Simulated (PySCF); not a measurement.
Coordinates in bohr (charge 0 multiplicity 1):
```
At    0.0000    0.0000   -0.0247
H     0.0000    0.0000    3.2295
H     3.6211    0.0000    0.4998
H     0.0000    3.6211    0.4998
H    -3.6211    0.0000    0.4998
H     0.0000   -3.6211    0.4998
```

Computed with PBE0 in PySCF with At def2-TZVP with ECP60, H def2-TZVP; scalar-relativistic core potentials, no spin–orbit coupling; density-fitted integrals.

This geometry of AtH5 is a stationary point at this level.

Question: What is the point group?

Answer: C4v.

Question: Is it a minimum?

Answer: Yes: all harmonic wavenumbers are real.

Question: List the harmonic modes with their infrared intensities.

Answer: 
```tsv
symmetry	ω (cm⁻¹)	IR (km/mol, summed over degenerate members)	type
b2	524	0.0	bend
e	604	0.1	bend
b1	746	0.0	bend
a1	812	177	bend
e	960	58.3	bend
e	1378	3530	stretch
a1	1528	1.4	stretch
b1	1562	0.0	stretch
a1	1981	2.2	stretch
```

Question: What are the dipole moment and the gap between the highest occupied and lowest empty levels?

Answer: 0.86 D and 4.16 eV.

In C4v the vibrations span b2 + 3e + 2b1 + 3a1. The b1, b2 modes carry no infrared intensity, as symmetry demands.

Spin–orbit coupling, left out here, can matter for elements this heavy.

Run time: the PySCF run behind this (6 atoms in its input) took 49 s of wall time on 2 threads of Arm Neoverse N1. The host was shared, so the time is rough.
